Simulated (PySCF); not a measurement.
The PySCF input:
```python
from pyscf import gto, scf, mcscf
import numpy

mol = gto.M(
    atom='''
Cl    0.00000000    0.00000000   -1.10883704
O     0.00000000    0.00000000    1.04723499
''',
    basis='6-31g*',
    spin=1,
    verbose=4,
)

mf = scf.ROHF(mol)
mf.kernel()
mc = mcscf.CASCI(mf, 4, 5)
mc.fix_spin_(ss=0.75)
mc.kernel()
occ = numpy.linalg.eigvalsh(mc.fcisolver.make_rdm1(mc.ci, mc.ncas, mc.nelecas))[::-1]
ss = mc.fcisolver.spin_square(mc.ci, mc.ncas, mc.nelecas)[0]
print('natural occupations', occ.round(4), ' <S^2>', round(ss, 4))
```

Problem. What does this run give for the SCF-reference Mulliken (on the basis functions themselves) charges in atom order, nuclear repulsion energy, number of basis functions?

Solution. 
```
Item                                                                                          Result
--------------------------------------------------------------------------------  ------------------
SCF-reference Mulliken (on the basis functions themselves) charges in atom order  Cl1 0.07, O2 -0.07
nuclear repulsion energy                                                                  33.3793 Eh
number of basis functions                                                                         32
```

These values belong to the state on which the SCF converged, which isn't shown to be the lowest.
